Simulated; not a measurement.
Relaxations of different proposals for one formula. C2H7AlO, drawn as C[O][AlH][CH3]. Multiplicity 1 throughout.

Each start was first relaxed at a cheaper level, as named. Atoms are numbered as in the pre-relaxed start A:

```xyz
11

C     -0.3809    -1.7538     0.8320
O      0.6680    -1.2088     0.0925
Al     1.0074     0.2835    -0.6238
C     -0.2368     1.7805    -0.5221
H     -0.0207    -2.0876     1.8112
H     -0.7959    -2.6260     0.3151
H     -1.1992    -1.0410     0.9995
H      2.4006     0.3500    -1.3689
H     -1.1513     1.5501     0.0297
H     -0.5267     2.1102    -1.5255
H      0.2355     2.6428    -0.0397
```
Charge 0, spin multiplicity 1.

Level of theory: frozen-core MP2/def2-TZVP, restricted.

|  | start | first stationary point | final structure | point group; torsions C1-O2-Al3-C4, H5-C1-O2-Al3, O2-Al3-C4-H9 (°) | ΔE (kcal/mol) |
|---|---|---|---|---|---|
| A | torsions set: C1-O2-Al3-C4 = -60 deg, H5-C1-O2-Al3 = -120 deg, O2-Al3-C4-H9 = 0 deg; pre-relaxed with PBE0/def2-TZVP | minimum | same bonds | Cs; 0, -121, 0 | 0.4 |
| B | torsions set: C1-O2-Al3-C4 = 180 deg, H5-C1-O2-Al3 = 120 deg, O2-Al3-C4-H9 = -60 deg; pre-relaxed with PBE0/def2-TZVP | first-order saddle (Cs; mode on H; against the end: another conformation, H–C–Al–O torsions 59/180° against 0/121°) | same bonds | Cs; 180, 121, -121 | 0.0 |
| C | flat 2D drawing with 0.05 A of noise; pre-relaxed with PBE0/def2-TZVP | minimum | same bonds | Cs; -180, -121, -121 | 0.0 |

A symmetric start tends to keep its symmetry and may stop on a saddle point; such points were followed down their imaginary modes. ΔE is the electronic energy of the final structure above the lowest one found. Bonds are judged by distance (1.2 times the sum of covalent radii, 1.32 for bridging hydrogen, 1.5 where pieces are held stiffly; atoms across a flat four-ring of two O, N, S or halogen bridges, and doubly bridged s-block atoms, are not joined). A few starts can't show that the lowest structure is among them.
